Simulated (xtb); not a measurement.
xtb was given this input:
```
$ xtb mol.xyz --gfn 2 --uhf 1 --opt vtight --json

# file mol.xyz
6

C     -0.43211929    -0.28276293     0.04915722
C      0.59436501     0.91283223     0.03585545
H      0.09702958    -1.25590781     0.02498187
H     -0.97501235    -0.16236807     0.92916363
H     -1.02459298    -0.13384176    -0.88593174
O      1.80099125     0.81898344    -0.00206677
```

**Question.** What total energy at the end of the optimisation does GFN2-xTB (xtb 6.7.1) give?

**Answer.** -9.7773 Eh

**Question.** Predict the dipole moment from GFN2-xTB.

**Answer.** 2.84 D
